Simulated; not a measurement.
Someone proposes this structure and relaxes it. [Ga(Et)2]+, multiplicity 3.

```xyz
15

Ga    -0.0964     0.0353     0.2430
C      1.6955    -0.8960     1.0490
C      1.6765    -2.3812     0.7162
H      1.6206    -0.6997     2.1529
H      2.4989    -0.3312     0.6334
H      1.6849    -2.5377    -0.3872
H      0.8428    -2.8753     1.1234
H      2.5621    -2.7726     1.1486
C     -1.8546     0.9178    -0.5939
C     -1.5309     2.3195    -1.0845
H     -2.5769     0.9233     0.1593
H     -2.1417     0.2739    -1.4270
H     -0.7278     2.3344    -1.8908
H     -1.2045     2.9459    -0.2946
H     -2.4483     2.7434    -1.5477
```
Charge +1, spin multiplicity 3.

Calculation: PBE0/def2-TZVP, unrestricted as run.

After 29 energy evaluations the energy has fallen by 44.2 kcal/mol and the intended bonds are there, in a shape that is bent, 97°. The end point (C1): minimum.

Final geometry:
Bonds (Å): Ga1–C2 2.233, Ga1–C9 2.231, C2–C3 1.487, C2–H4 1.091, C2–H5 1.092, C3–H6 1.091, C3–H7 1.091, C3–H8 1.101, C9–C10 1.488, C9–H11 1.090, C9–H12 1.092, C10–H13 1.091, C10–H14 1.091, C10–H15 1.102; angles (°): C2–Ga1–C9 96.8, Ga1–C2–C3 113.4, Ga1–C2–H4 97.9, Ga1–C2–H5 94.1, C3–C2–H4 117.3, C3–C2–H5 116.9, H4–C2–H5 113.1, C2–C3–H6 113.2, C2–C3–H7 113.2, C2–C3–H8 107.6, H6–C3–H7 109.9, H6–C3–H8 106.1, H7–C3–H8 106.3, Ga1–C9–C10 107.0, Ga1–C9–H11 100.3, Ga1–C9–H12 97.1, C10–C9–H11 117.6, C10–C9–H12 117.4, H11–C9–H12 113.2, C9–C10–H13 113.3, C9–C10–H14 113.3, C9–C10–H15 107.4, H13–C10–H14 109.7, H13–C10–H15 106.4, H14–C10–H15 106.3.

At this level the state lies 48.0 kcal/mol above the end found at multiplicity 1. At the end point <S²> = 2.02. Bonds are judged by distance (1.2 times the sum of covalent radii, 1.32 for bridging hydrogen, 1.5 where pieces are held stiffly; atoms across a flat four-ring of two O, N, S or halogen bridges, and doubly bridged s-block atoms, are not joined).
